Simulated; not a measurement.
All-electron atom: Am III in [Rn] 5f5.5 7s1.5 (fractional occupations, a model configuration).

All-electron calculation, scalar-relativistic Kohn-Sham, BLYP, spin-unpolarised, spherical densities, finite nucleus; Fermi nuclear charge, rms radius 5.9048 fm. Program: a radial shooting solver on a logarithmic mesh with Libxc functionals.

Energy parts (hartree):
part                       energy
total                 -30366.5128
kinetic                36158.5412
electron-nucleus      -77201.1828
Hartree                11176.6976
exchange-correlation    -500.5688

Orbitals (lengths in bohr, moments of r in powers of bohr; r(90%) holds 90 % of the orbital's charge):
orbital	occ.	eigenvalue (hartree)	r(90%)
1s	2	-4609.571	0.0242
2s	2	-873.3735	0.0854
2p	6	-717.9049	0.0840
3s	2	-223.4232	0.207
3p	6	-180.5784	0.218
3d	10	-145.0933	0.206
4s	2	-58.59135	0.435
4p	6	-44.60623	0.474
4d	10	-31.12288	0.503
4f	14	-17.06434	0.515
5s	2	-13.81444	0.882
5p	6	-9.41055	1.00
5d	10	-4.92939	1.19
5f	5.5	-0.87570	1.95
6s	2	-2.63256	1.93
6p	6	-1.55801	2.41
7s	1.5	-0.63436	4.62

The highest occupied level is 7s at -17.262 eV. The density falls to 0.001 e/bohr^3 at r = 4.46 bohr.

Cost: the run behind this took 0.17 s on one thread of Arm Neoverse V2. The host was shared, so the time is rough.
